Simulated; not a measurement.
Reactions of C₂H₆FGaS (`C[S][Ga]([CH3])[F]`).

Gas-phase electronic energies from the program, PBE0-D4/def2-TZVP geometries. CBS: MP2 limit from def2 TZ/QZ plus the TZ coupled-cluster correction, frozen cores. This one scheme is used for every species. For Br, Ga, Ge, Se outer-core shells are correlated without core-valence functions, which leaves a few kJ/mol of doubt a bond. Scalar relativity is left out up to krypton. One conformer a species, not always the lowest. Close contacts that the SMILES don't draw, and that count in the energies: S···B 2.15 Å in `CBCS`.

```csv
reaction,HF/CBS(def2) (kJ/mol),CCSD(T)/CBS(def2) (kJ/mol)
`C[S][Ga]([CH3])[F]` + H–F → `[CH3][Ga]([F])[F]` + CH₃SH,-30,1
`C[S][Ga]([CH3])[F]` + `NC[SeH]` → `[CH3][Ga]([F])[SeH]` + `CSCN`,-41,-39
`C[S][Ga]([CH3])[F]` + `FC([SiH3])S` → `[CH3][Ga]([F])[F]` + `CSC([SiH3])S`,-47,-57
`C[S][Ga]([CH3])[F]` + `OB[SiH](O)F` → `C[S][Ga]([F])[F]` + `C[SiH](O)BO`,72,79
`C[S][Ga]([CH3])[F]` + `[CH3][Ge]([F])([F])[SiH3]` → `[CH3][Ga]([F])[SiH3]` + `C[S][Ge]([CH3])([F])[F]`,34,32
`C[S][Ga]([CH3])[F]` + `CO[Si]O` → `C[O][Ga]([CH3])[F]` + `CS[Si]O`,86,76
`C[S][Ga]([CH3])[F]` + `CO[SiH](O)Br` → `CO[SiH](Br)OC` + `[CH3][Ga]([F])[SH]`,23,39
`C[S][Ga]([CH3])[F]` + `CBCS` → `C[BH][Ga]([CH3])[F]` + `CSCS`,149,165
`C[S][Ga]([CH3])[F]` + `CCS` → `[CH3][GaH][F]` + `CCSSC`,111,101
`C[S][Ga]([CH3])[F]` + `C#CC#C` → `C#CC#CC` + `[CH3][Ga]([F])[SH]`,-55,-45
```

Largest T1 diagnostic: 0.014, for `CO[Si]O`.

Wall-clock times of runs on species here: PBE0-D4/def2-TZVP vibrational analysis (23 runs), 1.2 s to 3.7 min each. They ran on 2 to 4 threads of various AMD EPYC, Arm Neoverse and Intel Xeon processors (where recorded), plus one NVIDIA H100 GPU for 3 of the runs. Some shared hosts and GPUs; development build.
